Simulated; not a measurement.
Results of a calculation; reference values are marked as such.
Kinetic energies: the exact non-interacting value of the Kohn-Sham orbitals and orbital-free approximations, in hartree. Species: Rb14+ [Ar] 3d5; Mo [Kr] 4d5 5s1. Level of theory: non-relativistic Kohn-Sham, PBE, spin-polarised, spherical densities, point nucleus (a radial shooting solver on a logarithmic mesh with Libxc functionals). Every spin shell is full or empty, so the densities are truly spherical. Functionals are evaluated on that one density, not self-consistently.

functional,Rb14+,Mo
exact,2848.37,3975.27
Thomas-Fermi,2675.5,3753.8
von Weizsacker,1366.0,1750.8
TF + vW,4041.5,5504.6
TF + vW/5,2948.7,4104.0
LC94,2848.3,3978.4
APBEK,2850.4,3981.0
Perdew 92,2827.6,3948.7
Thakkar,2834.3,3955.4
LKT,3498.2,4792.0
Ernzerhof,2839.2,3960.7

Cost: of two timed runs behind this, the shorter took 0.11 s of wall time and the longer 0.17 s, on one thread (processor not recorded).
